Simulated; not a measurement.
A geometry optimisation was started from the structure below. AlBr3 (intended: SMILES [Br][Al]([Br])[Br]), every atom displaced at random, sigma 0.10 A.

```xyz
4

Al     0.0325    -0.0810     0.1161
Br    -1.8141    -1.3027    -0.1630
Br     0.0043     2.0831    -1.0152
Br     1.7773    -0.6994     1.0621
```
Charge 0, spin multiplicity 1.

### Question
What does the optimisation end at, by B3LYP (VWN5)-D3(BJ)/def2-TZVP, restricted?

### Answer
After 5 energy evaluations the energy has fallen by 41.67 kJ/mol and the intended bonds are there. The end point (D3h): minimum.

Final geometry:
Bonds (Å): Al1–Br2 2.239, Al1–Br3 2.239, Al1–Br4 2.239; angles (°): Br2–Al1–Br3 120.0, Br2–Al1–Br4 120.0, Br3–Al1–Br4 120.0.

Bonds are judged by distance (1.2 times the sum of covalent radii, 1.32 for bridging hydrogen, 1.5 where pieces are held stiffly; atoms across a flat four-ring of two O, N, S or halogen bridges, and doubly bridged s-block atoms, are not joined).
